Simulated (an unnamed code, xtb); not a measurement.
One start relaxed at several levels (xtb for GFN2-xTB, else the unnamed code in def2-TZVP with def2 ECPs; the unnamed code runs unrestricted): HfF3 (intended: SMILES [F][Hf]([F])[F]), all coordinates scaled by 0.88.

```xyz
4

Hf    -0.1560     0.0932     0.0776
F      0.1146     0.9973    -1.2081
F      0.8614     0.2452     1.2967
F     -0.8201    -1.3357    -0.1661
```
Charge 0, spin multiplicity 2.

Bonds are judged by distance (1.2 times the sum of covalent radii, 1.32 for bridging hydrogen, 1.5 where pieces are held stiffly; atoms across a flat four-ring of two O, N, S or halogen bridges, and doubly bridged s-block atoms, are not joined).

The multiplicity alone is fixed; the levels may sit in different spatial states.

| level | first stationary point | lowering from it (kcal/mol) | final structure | point group | F–Hf bonds (Å) | lowest mode (cm⁻¹) | rough cost (core-s, shared machine) |
|---|---|---|---|---|---|---|---|
| GFN2-xTB | minimum | 0.0 | same bonds | C3v | 1.813 | 60 | - |
| PBE | minimum | 0.0 | same bonds | D3h | 1.914 | 59 | 80 |
| PBE0 | minimum | 0.0 | same bonds | D3h | 1.901 to 1.902 | 61 | 80 |

Spin–orbit coupling is left out, which matters for heavy atoms. The multiplicity was held at 2; other spin states were not compared, and one may lie lower.
GFN2-xTB: This xTB method has no spin polarisation; the multiplicity only sets the occupations.
PBE, PBE0: At the end point <S²> = 0.75.
